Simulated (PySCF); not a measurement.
C8H10BO (charge -1).
SMILES with atom numbers: `[CH3:1][B:2]([CH3:3])[c:4]1[cH:5][cH:6][c:7]([O-:8])[cH:9][cH:10]1` (hydrogens: H11, H12, H13 on C1; H14, H15, H16 on C3; H17 on C5; H18 on C6; H19 on C9; H20 on C10)
Bond orders are those of one Lewis drawing.

Method: PySCF 2.14.0, PBE0-D3(BJ)/def2-SVP geometry optimisation, gas phase; density fitting, grid level 2; the optimiser is geomeTRIC in internal coordinates, started from a GFN2-xTB structure.

Step 0: E = -11163.2386 eV
```
atom  x, y, z in Å  |  force x, y, z in eV/Å
C1     -2.3511    1.1091   -0.0310    0.190  -0.425   0.087
B2     -1.3432   -0.1271    0.1495   -0.219  -0.021   0.034
C3     -1.9718   -1.5199    0.6407    0.064   0.450  -0.133
C4      0.1361    0.0137   -0.1322   -0.317  -0.031   0.060
C5      1.0542   -1.0579    0.0149   -0.300  -0.065   0.071
C6      2.3876   -0.9441   -0.2329    0.109  -0.285   0.058
C7      2.9885    0.2854   -0.6719    1.209   0.117  -0.234
O8      4.2151    0.4020   -0.9058   -0.412  -0.040   0.083
C9      2.0562    1.3690   -0.8201    0.022   0.297  -0.087
C10     0.7265    1.2288   -0.5654   -0.311   0.009   0.049
H11    -3.3870    0.8601    0.2047   -0.382  -0.119   0.094
H12    -2.0700    1.9465    0.6084    0.171   0.386   0.242
H13    -2.3371    1.4866   -1.0541    0.061   0.196  -0.438
H14    -1.5189   -1.8512    1.5756    0.253  -0.169   0.382
H15    -3.0493   -1.4738    0.8057   -0.409   0.044   0.054
H16    -1.7927   -2.3137   -0.0852    0.139  -0.357  -0.300
H17     0.6692   -2.0196    0.3424   -0.128  -0.353   0.121
H18     3.0464   -1.7976   -0.1045    0.277  -0.224   0.017
H19     2.4557    2.3231   -1.1500    0.207   0.270  -0.109
H20     0.0802    2.0915   -0.7004   -0.225   0.321  -0.050
```

Task: Estimate the geometry and energy of step 1. (The exact step hangs on the optimiser's Hessian estimate; all steps are aligned on step 0, rigid shifts and turns removed.)

Result: E = -11163.2958 eV, largest force 0.115 eV/Å
```
atom  x, y, z in Å  |  force x, y, z in eV/Å
C1     -2.3552    1.1135   -0.0312   -0.061   0.056  -0.006
B2     -1.3592   -0.1291    0.1520    0.013   0.002   0.000
C3     -1.9756   -1.5253    0.6418   -0.042  -0.066   0.025
C4      0.1241    0.0125   -0.1293    0.008  -0.001  -0.001
C5      1.0478   -1.0670    0.0199   -0.039  -0.041   0.016
C6      2.3918   -0.9550   -0.2310    0.062  -0.037  -0.001
C7      3.0063    0.2872   -0.6761   -0.112  -0.010   0.027
O8      4.2221    0.4033   -0.9057    0.111   0.011  -0.024
C9      2.0564    1.3801   -0.8247    0.052   0.050  -0.024
C10     0.7170    1.2365   -0.5662   -0.052   0.032  -0.001
H11    -3.4068    0.8767    0.2046    0.011   0.000  -0.002
H12    -2.0582    1.9644    0.6096    0.008  -0.033  -0.023
H13    -2.3293    1.5004   -1.0667    0.017  -0.017   0.033
H14    -1.5043   -1.8648    1.5827    0.000   0.018  -0.037
H15    -3.0651   -1.4927    0.8136    0.011   0.002  -0.003
H16    -1.7825   -2.3294   -0.0923    0.009   0.035   0.020
H17     0.6611   -2.0393    0.3529    0.005   0.023  -0.007
H18     3.0672   -1.8088   -0.1045   -0.008   0.007   0.000
H19     2.4719    2.3378   -1.1586   -0.006  -0.009   0.004
H20     0.0654    2.1098   -0.7025    0.012  -0.022   0.004
```

The energy changes by -0.0572 eV. The first-order estimate −F·Δx gives -0.1178 eV and the mean of the old and new forces, exact on a quadratic surface, -0.0578 eV. The step makes an angle of 48° with the force vector and moves no atom by more than 0.026 Å.

What follows is the cost of the whole optimisation. Time: 1.8 min; peak memory 0.87 GiB. Hardware: an Intel Xeon Platinum 8488C with one thread (shared host).
